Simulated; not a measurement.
# Molecular dynamics of H7N3Si

Input file:

```yaml
crystal:
  periodic: [false, false, false]
  atoms:
    - { symbol: Si, position_ang: [-0.267073, 0.057818, 0.373937] }
    - { symbol: H, position_ang: [0.907052, 0.035108, 1.541556] }
    - { symbol: "N", position_ang: [1.667477, -0.040621, 0.35403] }
    - { symbol: H, position_ang: [2.157086, -0.914592, 0.155152] }
    - { symbol: H, position_ang: [2.223228, 0.771969, 0.080163] }
    - { symbol: "N", position_ang: [-0.588939, 1.418856, -0.686413] }
    - { symbol: H, position_ang: [-1.402379, 1.305343, -1.284344] }
    - { symbol: H, position_ang: [-0.616928, 2.340215, -0.26305] }
    - { symbol: "N", position_ang: [-0.884148, -1.311764, -0.503467] }
    - { symbol: H, position_ang: [-1.078387, -2.172752, -0.009849] }
    - { symbol: H, position_ang: [-0.582288, -1.489579, -1.457414] }
basis:
  gaussian: { orbitals: "6-31G*" }
hamiltonian:
  xc: b3lyp
  dispersion: d4
md:
  timestep: 0.5
  n_steps: 200
  ensemble: nve
  temperature: 300.0
  initial_velocities: maxwell_boltzmann
  seed: 2071
```

Command:

```bash
$ dft run input.yaml --threads 1 --pin off --max-ram 2048MiB --backend cpu --events-out ev --progress --plain --runs-dir out
```

It starts at the highest image of a converged band. Of that band: Neighbouring images differ by up to 2.1 eV, so the band resolves the path poorly. A vibrational analysis at the climbing image gives 3 clearly imaginary modes (1539i, 132i, 93i cm⁻¹): a point of higher order, so a lower path passes nearby.

Output, in part (step lines, the closing report, with atoms numbered from 0):

```
md step     0: t =     0.00 fs  T =   300.0 K  F+E_penalty+E_count = -12460.85931956 eV  E_kin = 0.349002 eV  conserved = -12460.51031756 eV  (27 SCF iters)
[... lines left out ...]
Total energy: -12461.95133023 eV, -457.9682643719 hartree
Atom 0 at    -1.129279     0.085125     0.446068 Å, force     0.852961     0.638587    -0.099228 eV/Å
Atom 1 at     3.364998    -0.451966    -0.059938 Å, force     3.634280    -1.894288    -0.466567 eV/Å
Atom 2 at     2.581734     0.037685     0.135088 Å, force    -3.624994     1.263769     0.399764 eV/Å
Atom 3 at     2.209907     0.306027    -0.755979 Å, force    -0.621372    -0.162886    -0.664603 eV/Å
Atom 4 at     2.786320     0.925321     0.531776 Å, force     0.706742     0.750462     0.831113 eV/Å
Atom 5 at    -0.312586     1.282795    -0.552255 Å, force     0.248636     0.295473    -0.098855 eV/Å
Atom 6 at     0.104951     1.185210    -1.486874 Å, force    -0.231106    -0.228561     0.488830 eV/Å
Atom 7 at     0.097497     2.096127    -0.092062 Å, force    -0.424931    -0.052412    -0.134599 eV/Å
Atom 8 at    -0.716354    -1.358493    -0.408010 Å, force    -0.569395     0.243999    -0.474572 eV/Å
Atom 9 at    -1.360769    -2.084247    -0.134725 Å, force     0.031863    -0.698494    -0.289132 eV/Å
Atom 10 at    -0.448801    -1.409719    -1.398003 Å, force    -0.002684    -0.155649     0.507849 eV/Å
Dipole moment:     0.418949     0.112638    -0.616418 e Å
```

The steps, from the saved trajectory:

```csv
time (fs),T (K),potential energy less start (eV),conserved less start (meV/atom)
0,300,0.000,0.00
3,238,0.074,0.10
6,178,0.143,0.12
9,204,0.112,0.03
12,200,0.118,0.14
15,285,0.019,0.13
18,636,-0.390,0.02
21,729,-0.493,0.50
24,942,-0.749,-0.19
27,696,-0.458,0.20
30,1108,-0.948,-0.71
33,1177,-1.030,-0.85
36,760,-0.532,0.29
39,1251,-1.111,-0.48
42,1152,-0.993,-0.10
45,992,-0.803,0.18
48,1192,-1.039,-0.11
51,1168,-1.003,0.58
54,1371,-1.247,-0.10
57,1151,-0.989,0.10
60,1280,-1.143,-0.25
63,1178,-1.026,-0.33
66,812,-0.595,0.14
69,1070,-0.901,-0.46
72,867,-0.663,-0.21
75,641,-0.396,0.10
78,862,-0.656,-0.17
81,980,-0.791,0.01
84,942,-0.748,-0.07
87,939,-0.742,0.08
90,1127,-0.962,-0.03
93,1118,-0.954,-0.25
96,898,-0.694,0.20
99,1316,-1.187,-0.44
```

The run went to its last step. The conserved energy stayed within 0.85 meV per atom of its start (net change -0.11 meV per atom), so the integration is sound. The kinetic energy rose, since the run started high on the potential surface and went downhill. It ends in pieces (H3N + H4N2Si), so much of that is their flight and rotation, not heat. A run of 0.1 ps of so small a system gives no equilibrium averages. The orbitals stay closed-shell, which can raise the energy where a bond breaks towards radicals; this wasn't checked here.

Between its relaxed ends the band would form H2–N3 and break Si1–H2, Si1–N3. These pairs go: H2–N3 1.41 → 0.94 Å, Si1–H2 1.66 → 4.55 Å, Si1–N3 1.94 → 3.72 Å. In the last frame they stand as after the step (other bonds may differ from the relaxed reactants and products). It ends as H3N + H4N2Si. Pairs count as bonded within 1.25 times the sum of covalent radii (0.12 Å more for H–H).

Last frame:

```xyz
11
Properties=species:S:1:pos:R:3
Si -1.129 0.085 0.446
H 3.365 -0.452 -0.060
N 2.582 0.038 0.135
H 2.210 0.306 -0.756
H 2.786 0.925 0.532
N -0.313 1.283 -0.552
H 0.105 1.185 -1.487
H 0.098 2.096 -0.092
N -0.716 -1.359 -0.408
H -1.361 -2.084 -0.135
H -0.449 -1.410 -1.398
```

The run took 8.9 min on 1 thread of Arm Neoverse V2, on a shared host, peak memory 0.15 GiB.
